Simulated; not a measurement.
Reaction (substitution at a C–Al bond): `[OH][AlH][CH]=S` + `CCN` → `CCNC=S` + `[OH][AlH2]`

Program: an electronic-structure code. Geometries: PBE0-D4/def2-TZVP. ΔE: electronic, gas phase. CCSD(T)/CBS adds triple-zeta CCSD(T) − MP2 to the extrapolated MP2 energy (def2 sets, frozen cores). This one scheme is used for every species. DFT in def2-TZVPP. B3LYP here is the variant with VWN-RPA as its local correlation; programs differ in this. Each species was taken in one conformer, which may not be the lowest.

(1) Is it downhill or uphill in electronic energy at CCSD(T)/CBS, and by how much? (An estimate is asked.)

(2) What do these levels give: PBE0-D4, ωB97M-V, PBE, PBE0, B3LYP, HF/def2-TZVPP, SCS-MP2/def2-TZVPP, CCSD(T)/def2-TZVPP, HF/def2-QZVPP, SCS-MP2/def2-QZVPP, HF/CBS(def2), MP2/CBS(def2)? (An estimate is asked.)

Largest T1 diagnostic among the species: 0.016.

## Answers

(1) Computed: Downhill: ΔE = -29.5 kJ/mol.

(2) Computed: PBE0-D4 -51.0, ωB97M-V -38.8, PBE -52.8, PBE0 -50.3, B3LYP -47.3, HF/def2-TZVPP -43.6, SCS-MP2/def2-TZVPP -34.1, CCSD(T)/def2-TZVPP -30.3, HF/def2-QZVPP -43.6, SCS-MP2/def2-QZVPP -33.6, HF/CBS(def2) -43.6, MP2/CBS(def2) -36.6 kJ/mol.

In def2-TZVPP, CCSD(T) changes the Hartree–Fock value by +13.4 kJ/mol (the triples alone add −0.9 kJ/mol) and MP2 changes it by +6.2 kJ/mol.

Wall-clock times of runs on species here (5 to 12 atoms): PBE0-D4/def2-TZVPP single point (4 runs), 0.7 to 3.1 s each on 2 to 4 threads; PBE0-D4/def2-TZVP vibrational analysis (3 runs), 22 to 95 s each on 2 threads. The processor was Arm Neoverse V1 (where recorded). Some hosts were shared with other jobs. The program was a development build.
